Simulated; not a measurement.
Reaction (ligand exchange at a B–C bond): `CB/C(F)=C\O` + `OC=[Se]` → `CBOC=[Se]` + `O/C=C\F`

Gas-phase electronic energies from the program, PBE0-D4/def2-TZVP geometries. CCSD(T)/CBS adds triple-zeta CCSD(T) − MP2 to the extrapolated MP2 energy (def2 sets, frozen cores). Double bonds are as drawn, so ΔE can hold a change between cis and trans. Functionals use def2-TZVPP. B3LYP here is the variant with VWN-RPA as its local correlation; programs differ in this. For Se outer-core shells are correlated without core-valence functions, which leaves a few kJ/mol of doubt a bond. Scalar relativity is left out up to krypton. Each species was taken in one conformer, which may not be the lowest.

| level | ΔE (kJ/mol) |
| --- | --- |
| r2SCAN-D4 | -88.0 |
| PBE0-D4 | -88.3 |
| B3LYP | -90.8 |
| HF/CBS(def2) | -107.1 |

Task: What does CCSD(T)/CBS give? (Estimate.)

Result: the program gave: -101.6 kJ/mol. The listed levels differ from it by 13.6, 13.3, 10.8, -5.5 kJ/mol.

Largest T1 diagnostic among the species: 0.017.

In def2-TZVPP, CCSD(T) changes the Hartree–Fock value by +5.1 kJ/mol (the triples alone add +1.2 kJ/mol) and MP2 changes it by +5.1 kJ/mol. From PBE to PBE0 (25 % exact exchange), in def2-TZVPP and without D4, ΔE moves by −6.3 kJ/mol.

CCSD(T)/CBS has its own doubt, a few kJ/mol and more with outer-core shells, so smaller differences from it don't rank the levels.

Wall times of runs on species here (5 to 12 atoms): PBE0-D4/def2-TZVPP single point (4 runs), 1.6 to 3.2 s each; CCSD(T)/def2-TZVPP single point (4 runs), 21 s to 3.2 min each. They ran on 2 to 4 threads of various Arm Neoverse and Intel Xeon processors. The hosts were shared, so the times are rough. The program was a development build.
